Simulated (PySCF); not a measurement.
Excitations are Tamm–Dancoff values on a coarser integration grid. The basis has no diffuse functions, so Rydberg states are missing or too high.

Cartesian coordinates (Å):
```xyz
8

O      0.0002     0.0110    -1.1888
Si    -1.1809    -0.0473    -0.0006
O     -0.0002    -0.0105     1.1888
Si     1.1809     0.0475     0.0006
H     -2.0676     1.1365     0.0099
H     -1.9693    -1.2988    -0.0121
H      1.9699     1.2985     0.0121
H      2.0671    -1.1368    -0.0099
```
Charge 0, multiplicity 1.

Task: Give the HOMO–LUMO gap, T1 excitation (TDA), LUMO, S1–T1 gap (TDA) and S1 oscillator strength at the level r2SCAN-D4/def2-TZVP (PySCF 2.14.0).

Result: 
```yaml
HOMO–LUMO gap: 6.49 eV
T1 excitation (TDA): 6.16 eV
LUMO: -1.13 eV
S1–T1 gap (TDA): 0.34 eV
S1 oscillator strength: 0.000
```
